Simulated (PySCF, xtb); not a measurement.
Sn(H)(F)2(OMe) (CH4F2OSn), SMILES C[O][SnH]([F])[F]. Other conformers were not sampled.

Harmonic wavenumbers (cm⁻¹) from GFN2-xTB run with xtb 6.7.1 at its own minimum, in rising order: 44, 89, 100, 117, 164, 247, 320, 357, 394, 431, 440, 1002, 1121, 1131, 1399, 1450, 1455, 1463, 2949, 2956, 2980.

What does B3LYP-D3(BJ)/def2-SVP in PySCF give at its own minimum? (Estimate from the structure and the level; the computed values follow.)

37, 106, 116, 177, 188, 268, 528, 542, 576, 636, 643, 1090, 1167, 1184, 1466, 1467, 1480, 1987, 2993, 3068, 3099. Paired by order, the mean absolute difference is 106 cm⁻¹ and the zero-point energies are 29.5 and 32.6 kcal/mol.
